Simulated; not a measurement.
Basis sets compared for C₁₈H₂₄, a nanocrystal cut from hexagonal diamond. The state is a singlet with charge 0. Geometry r2SCAN-D4/def2-SVP. The program on 2 threads of AMD EPYC 7R13 on a shared host and a share (18 GiB) of an NVIDIA H100 80GB HBM3; times are rough, and most runs start from earlier orbitals.

```tsv
atom	x (Å)	y (Å)	z (Å)
C1	-0.074	-0.925	2.860
C2	-1.553	-0.946	2.395
C3	0.822	-0.455	1.711
C4	0.682	-1.403	0.508
C5	-1.641	-0.487	0.937
C6	-0.817	-1.422	0.037
C7	1.573	-0.949	-0.660
C8	1.417	-1.905	-1.845
C9	-0.890	-0.980	-1.434
C10	-0.062	-1.923	-2.311
C11	0.414	0.958	1.265
C12	-1.085	0.939	0.795
C13	1.300	1.451	0.110
C14	1.152	0.473	-1.067
C15	-1.163	1.420	-0.664
C16	-0.346	0.454	-1.538
C17	0.876	2.859	-0.318
C18	-0.604	2.840	-0.782
H19	0.249	-1.927	3.191
H20	0.058	-0.254	3.726
H21	-1.982	-1.958	2.488
H22	-2.174	-0.286	3.025
H23	1.877	-0.440	2.038
H24	0.991	-2.418	0.817
H25	-2.695	-0.499	0.601
H26	-1.223	-2.447	0.121
H27	2.626	-0.932	-0.325
H28	1.750	-2.914	-1.548
H29	2.084	-1.586	-2.664
H30	-1.946	-0.991	-1.762
H31	-0.482	-2.942	-2.252
H32	-0.147	-1.612	-3.366
H33	0.529	1.648	2.121
H34	-1.686	1.619	1.426
H35	2.354	1.461	0.442
H36	1.802	0.812	-1.895
H37	-2.218	1.402	-0.994
H38	-0.413	0.784	-2.590
H39	1.016	3.557	0.526
H40	1.538	3.212	-1.127
H41	-1.217	3.527	-0.174
H42	-0.694	3.184	-1.826
```

Single mean-field runs in def2-TZVP are fitted with def2-universal-jkfit.

Binding counts from free atoms (C triplet, H doublet) in the same basis, without a counterpoise term.

| level | functions | energy (Eh) | HOMO (eV) | LUMO (eV) | binding per atom (eV) | wall time |
| --- | --- | --- | --- | --- | --- | --- |
| PBE-D4/def2-SVP | 372 | -699.0459 | -5.81 | 0.25 | 4.90 | 7 s |
| PBE0-D4/def2-SVP | 372 | -699.1755 | -7.05 | 1.11 | 4.84 | 7.5 s |

(1) Estimate the rows for PBE-D4/def2-TZVP (with forces), PBE0-D4/def2-TZVP.

Answers

(1) 
```tsv
level	functions	energy (Eh)	HOMO (eV)	LUMO (eV)	binding per atom (eV)	wall time
PBE-D4/def2-TZVP (with forces)	702	-699.7586	-5.80	-0.19	4.82	13 s
PBE0-D4/def2-TZVP	702	-699.8773	-7.00	0.61	4.77	7.5 s
```
